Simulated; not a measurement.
Reactions of C₂H₆BN, SMILES `CB1CN1`.

Calculated with an electronic-structure code (gas phase, PBE0-D4/def2-TZVP geometries, no zero-point term in ΔE). CBS: MP2 limit from def2 TZ/QZ plus the TZ coupled-cluster correction, frozen cores. This one scheme is used for every species. Elements past krypton have def2 core potentials. For Ge, In outer-core shells are correlated without core-valence functions, which leaves a few kJ/mol of doubt a bond. Scalar relativity is left out up to krypton. Each species was taken in one conformer, which may not be the lowest.

Q: Order these by ΔE at CCSD(T)/CBS, lowest first. (An estimate is asked.)
A. `CB1CN1` + `CN[SiH](N)F` → `CN(C)[SiH](N)F` + `B1CN1`
B. `CB1CN1` + `[OH][GeH]([OH])[Cl]` → `C[O][GeH]([OH])[Cl]` + `B1CN1`
C. `CB1CN1` + `N#[C][InH2]` → `[InH2][B]1CN1` + `CC#N`
D. `CB1CN1` + SiH₄ → `[SiH3]B1CN1` + CH₄

A: D (+0.03 eV), C (+0.56 eV), A (+0.79 eV), B (+1.09 eV).

Largest T1 diagnostic: 0.015, for `N#[C][InH2]`.

Wall-clock times of runs on species here: PBE0-D4/def2-TZVP vibrational analysis (11 runs), 1.7 s to 3.1 min each. They ran on 2 to 4 threads of various AMD EPYC, Arm Neoverse and Intel Xeon processors (where recorded). Some shared hosts; development build.
